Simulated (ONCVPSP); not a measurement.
## Pseudopotential generation for Pr: ONCV, PBE, scalar-relativistic.

Input for ONCVPSP 4.0.1:

```
# ATOM AND REFERENCE CONFIGURATION
# atsym  z   nc   nv     iexc    psfile
  Pr 59.00    9    5        4      upf
#
#   n    l    f
    1    0    2.00
    2    0    2.00
    2    1    6.00
    3    0    2.00
    3    1    6.00
    3    2   10.00
    4    0    2.00
    4    1    6.00
    4    2   10.00
    4    3    3.00
    5    0    2.00
    5    1    6.00
    5    2    1.00
    6    0    1.00
#
# PSEUDOPOTENTIAL AND OPTIMIZATION
# lmax
    3
#
#   l,   rc,      ep,       ncon, nbas, qcut
    0    2.65    0.00    3    6    5.50
    1    2.75    0.00    4    8    6.40
    2    4.00    0.00    3    8    4.10
    3    1.60    0.00    5   10   11.80
#
# LOCAL POTENTIAL
# lloc, lpopt,  rc(5),   dvloc0
    4    5    1.20    2.00
#
# VANDERBILT-KLEINMAN-BYLANDER PROJECTORs
# l, nproj, debl
    0    2    2.70
    1    3    2.90
    2    3    2.40
    3    2    1.20
#
# MODEL CORE CHARGE
# icmod, fcfact, rcfact
    3    3.25    1.25
#
# LOG DERIVATIVE ANALYSIS
# epsh1, epsh2, depsh
   -3.00    5.00    0.02
#
# OUTPUT GRID
# rlmax, drl
    6.00    0.01
#
# TEST CONFIGURATIONS
# ncnf
    4
# nvcnf
#   n    l    f
    5
    4    3    3.00
    5    0    2.00
    5    1    6.00
    5    2    0.00
    6    0    2.00
#
    5
    4    3    3.00
    5    0    2.00
    5    1    6.00
    5    2    0.00
    6    0    1.00
#
    5
    4    3    3.00
    5    0    2.00
    5    1    6.00
    5    2    0.00
    6    0    0.00
#
    5
    4    3    2.00
    5    0    2.00
    5    1    6.00
    5    2    0.00
    6    0    2.00
#
```

Command:

```bash
oncvpsp.x < Pr.dat > Pr.out
```

Resulting log (shortened: citation, most of the input echo, consistency checks and plot data are left out):

```
ONCVPSP  (Optimized Norm-Conservinng Vanderbilt PSeudopotential)
scalar-relativistic version 4.0.1

sratom123: lschfb convergence ERROR n,l,iter=   4   3   4
```

The run stopped because the all-electron bound-state solver failed for one shell.

The run took about 0.05 s on one core of a shared server CPU.
